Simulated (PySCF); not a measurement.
**In(PH3)Et3: computed shieldings and shifts**

In(PH3)Et3, C6H18InP, point group C1.

Geometry:
```csv
atom,x (Å),y (Å),z (Å)
In1,-0.002,-0.027,-0.713
P2,-0.013,0.055,2.171
H3,-1.049,0.760,2.841
H4,1.070,0.624,2.893
H5,-0.109,-1.142,2.931
C6,2.188,-0.036,-0.860
C7,2.853,-1.213,-0.156
H8,2.563,0.921,-0.461
H9,2.449,-0.035,-1.933
H10,3.955,-1.194,-0.235
H11,2.618,-1.237,0.923
H12,2.519,-2.180,-0.567
C13,-1.088,1.876,-0.885
C14,-0.357,3.062,-0.268
H15,-2.084,1.746,-0.427
H16,-1.274,2.056,-1.958
H17,-0.919,4.009,-0.361
H18,-0.167,2.916,0.811
H19,0.627,3.226,-0.736
C20,-1.116,-1.917,-0.797
C21,-2.494,-1.856,-0.149
H22,-0.496,-2.699,-0.328
H23,-1.203,-2.204,-1.860
H24,-3.033,-2.819,-0.196
H25,-2.437,-1.582,0.919
H26,-3.141,-1.102,-0.628
```

GIAO calculations in PySCF on the PBE0-D3(BJ)/def2-SVP structure: isolated species, scalar relativity only through the core potential, equivalent atoms averaged; basis pcSseg-1 (def2-TZVP on In).

Q: Give the isotropic shieldings (ppm) with PBE0, wB97X-D.

A: 
```json
{"atoms": "P2", "environment": "phosphorus bonded to In, 3 H", "PBE0": "545.2", "wB97X-D": "542.3"}
{"atoms": "C7/C14/C21", "environment": "carbon bonded to C, 3 H", "PBE0": "168.4", "wB97X-D": "168.8"}
{"atoms": "C6/C13/C20", "environment": "carbon bonded to C, In, 2 H", "PBE0": "180.8", "wB97X-D": "183.0"}
{"atoms": "H3/H4/H5", "environment": "hydrogen on a phosphorus bonded to In", "PBE0": "28.38", "wB97X-D": "28.51"}
{"atoms": "H10/H11/H12/H17/H18/H19/H24/H25/H26", "environment": "hydrogen on a carbon bonded to C", "PBE0": "30.09", "wB97X-D": "30.24"}
{"atoms": "H8/H9/H15/H16/H22/H23", "environment": "hydrogen on a carbon bonded to C, In", "PBE0": "30.81", "wB97X-D": "31.01"}
{"atoms": "HOMO–LUMO gap (eV)", "environment": "–", "PBE0": "6.16", "wB97X-D": "9.56"}
```

Q: And the chemical shifts, against references computed in the same way?

A: 
```
                              atoms  nucleus, reference    PBE0  wB97X-D
                                 P2          ³¹P, H3PO4  -235.1   -235.1
                         C7/C14/C21            ¹³C, TMS    16.0     15.7
                         C6/C13/C20            ¹³C, TMS     3.6      1.6
                           H3/H4/H5             ¹H, TMS    2.89     2.87
H10/H11/H12/H17/H18/H19/H24/H25/H26             ¹H, TMS    1.18     1.14
              H8/H9/H15/H16/H22/H23             ¹H, TMS    0.46     0.37
```

Q: Which part of the shielding of P2 depends on the functional?

A: Diamagnetic: PBE0 971, wB97X-D 971 ppm; paramagnetic: PBE0 -425, wB97X-D -429 ppm. The diamagnetic part, set mainly by inner electrons, hardly moves; the paramagnetic part goes with low-lying magnetically allowed excitations and carries the spread.

In is described by an effective core potential, so it has no shielding of its own here; spin–orbit effects on the atoms bonded to it, which can be large, are absent, and the values of these neighbours are rough. Experimental scales use liquid or dissolved standards, which lie at an offset from isolated H3PO4.

Wall times with 26 atoms in the input: PBE0/pcSseg-1 In:def2-TZVP NMR shielding, 1.7 min; wB97X-D/pcSseg-1 In:def2-TZVP NMR shielding, 1.8 min. They ran on one thread of Arm Neoverse V1. This isn't a like-for-like benchmark. The hosts were shared, so the times are rough.
